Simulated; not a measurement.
Relaxation path of H4OSi3 (drawn as [SiH3][Si@H]1O[Si]1). Calculation: PBE0/def2-TZVP, restricted.

SMILES: [SiH3][Si@H]1O[Si]1
```xyz
8

Si    -1.2471     0.0183     0.0103
O      1.8065    -0.8344     0.6257
Si     2.1808    -1.1336    -1.0256
Si     0.9389     0.4592    -0.1051
H     -2.0010     1.1102    -0.6232
H     -1.6466    -0.1039     1.4200
H     -1.5260    -1.2440    -0.6902
H      1.4945     1.7282     0.3881
```
Charge 0, spin multiplicity 1.

Energy above the end point at the optimiser's evaluations (trial steps that it rejected included):

(evaluation, kcal/mol): (1, 4.51); (2, 1.21); (3, 0.67); (4, 0.10); (5, 0.06); (6, 0.00); (7, 0.00); (8, 0.00)

Distances along the way (Å):

```
evaluation  Si1–Si4  O2–Si3  Si3–Si4
----------  -------  ------  -------
1              2.23    1.72     2.22
2              2.32    1.71     2.26
3              2.33    1.70     2.27
5              2.33    1.66     2.28
6              2.33    1.66     2.27
8              2.33    1.66     2.27
```

Outcome: the intended bonds are there; minimum (C1).
